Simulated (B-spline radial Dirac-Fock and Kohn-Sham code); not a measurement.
## Widths and yields of inner-shell holes in Mt⁴⁺

System: meitnerium as Mt⁴⁺ in the configuration [Rn] 5f14 6d5 (predicted ground configuration).

The run's input, task.json:

```json
{"items": [{
  "Z": 109,
  "q": 4,
  "cfg": [[1, 0, 2], [2, 0, 2], [2, 1, 6], [3, 0, 2], [3, 1, 6], [3, 2, 10], [4, 0, 2], [4, 1, 6], [4, 2, 10], [4, 3, 14], [5, 0, 2], [5, 1, 6], [5, 2, 10], [5, 3, 14], [6, 0, 2], [6, 1, 6], [6, 2, 5]],
  "A": 277,
  "rrms": 6.0196,
  "do": ["binding", "quiet", "decay"],
  "holes": ["K", "L1", "L2", "L3", "M1", "M2", "M3", "M4", "M5", "N1", "N2", "N3", "N4", "N5", "N6", "N7"]
}]}
```

Launch: `python xray_run.py task.json out`

The computed values come from an atomic code on a B-spline grid: independent-particle rates on relativistic LDA orbitals of the hole state (multipoles up to L = 3, Coulomb Auger matrix elements, transition energies from Dirac-Fock).

Partial widths are in eV. Coster-Kronig decay leaves a hole in the same principal shell; its rates are the weakest part of the model, often 1.5 to 2.5 times too large and more for N holes. Holes without an open Auger channel, or with an unreliable SCF state, are not listed.

```
hole  radiative  Auger  Coster-Kronig  total  fluorescence yield  lifetime (fs)
   K        177   3.08              0    180               0.983        0.00366
  L1       6.16   2.52           12.3   21.0               0.294         0.0314
  L2       9.88   3.20           2.41   15.5               0.638         0.0425
  L3       7.87   5.67              0   13.5               0.582         0.0486
  M1      0.363   2.09           18.7   21.2              0.0171         0.0311
  M2      0.348   2.15           15.0   17.5              0.0199         0.0377
  M3      0.389   3.59           10.6   14.6              0.0266         0.0450
  M4      0.556   4.96          0.667   6.19              0.0899          0.106
  M5      0.499   5.40              0   5.90              0.0847          0.112
  N1     0.0308  0.829           14.1   15.0             0.00205         0.0439
  N2     0.0341  0.885           16.5   17.5             0.00195         0.0377
  N3     0.0208   1.08           8.92   10.0             0.00207         0.0656
  N4     0.0156   1.29           5.07   6.38             0.00245          0.103
  N5     0.0124   1.46           5.69   7.16             0.00174         0.0919
  N6   0.000578   1.34              0   1.34            0.000432          0.492
  N7   0.000494   1.41              0   1.41            0.000351          0.467
```
